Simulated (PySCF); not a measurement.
Isomers of C5H9OS (doublet state), one GFN2-xTB conformer each. Single-point energies are computed at B3LYP/pcH-1 (PySCF, gas phase, no added dispersion term), electronic only. GFN2-xTB treats the open shell by occupation alone, and not every SCF solution was tested for stability.

```tsv
SMILES	GFN2-xTB relative energy (kcal/mol)
CCSCC[C]=O	10.8
CC(=O)CC[CH]S	0.0
C[CH]COC(C)=S	2.1
[CH2][C@H](SC)C(C)=O	8.2
[CH2]CSCCC=O	19.7
```

Conformers: `[CH3:1][CH2:2][S:3][CH2:4][CH2:5][C:6]=[O:7]` (doublet state) with C1–C2–S3–C4 73°, C2–S3–C4–C5 170°, S3–C4–C5–C6 -179°, C4–C5–C6–O7 -1°; `[CH3:1][C:2](=[O:3])[CH2:4][CH2:5][CH:6][SH:7]` (doublet state) with C1–C2–C4–C5 162°, C2–C4–C5–C6 -67°, C4–C5–C6–S7 -79°, C5–C6–S7–H -178°; `[CH3:1][CH:2][CH2:3][O:4][C:5]([CH3:6])=[S:7]` (doublet state) with C1–C2–C3–O4 66°, C2–C3–O4–C5 -157°, C3–O4–C5–C6 179°; `[CH2:1][C@H:2]([S:3][CH3:4])[C:5]([CH3:6])=[O:7]` (doublet state) with H–C1–C2–S3 -94° and 80°, C1–C2–S3–C4 -47°, C1–C2–C5–C6 -154°; `[CH2:1][CH2:2][S:3][CH2:4][CH2:5][CH:6]=[O:7]` (doublet state) with H–C1–C2–S3 76° and -96°, C1–C2–S3–C4 59°, C2–S3–C4–C5 -88°, S3–C4–C5–C6 176°, C4–C5–C6–O7 -3°.

What does B3LYP/pcH-1 give for the same structures?

```tsv
SMILES	B3LYP/pcH-1 E (Eh)	B3LYP/pcH-1 (kcal/mol)	GFN2-xTB (kcal/mol)	point group
CC(=O)CC[CH]S	-669.34139	0.0	0.0	C1
CCSCC[C]=O	-669.33633	3.2	10.8	C1
C[CH]COC(C)=S	-669.32738	8.8	2.1	C1
[CH2][C@H](SC)C(C)=O	-669.32694	9.1	8.2	C1
[CH2]CSCCC=O	-669.31627	15.8	19.7	C1
```

Both levels put the same isomer lowest; measured from each level's own lowest isomer, the values differ by up to 7.6 kcal/mol (CCSCC[C]=O: 10.8 against 3.2). As drawn, the lowest has an S–H bond, which the highest lacks. Neighbours under 5.0 kcal/mol apart (CC(=O)CC[CH]S and CCSCC[C]=O; C[CH]COC(C)=S and [CH2][C@H](SC)C(C)=O) can change places with a better method, another conformer or zero-point energy.

As an exercise, what shares would exp(−E/RT) give at 500 K from these electronic energies alone (no entropy, no degeneracies)?

RT = 0.994 kcal/mol: CC(=O)CC[CH]S 96.0 %, CCSCC[C]=O 3.9 %, C[CH]COC(C)=S under 0.1 %, [CH2][C@H](SC)C(C)=O under 0.1 %, [CH2]CSCCC=O under 0.1 %.

Timing: 5 timed runs behind this (inputs of 16 atoms) took 65 to 97 s of wall time each (median 80 s), on one thread of Arm Neoverse V1 or Arm Neoverse V2. The hosts were shared with other jobs, which can slow a run.
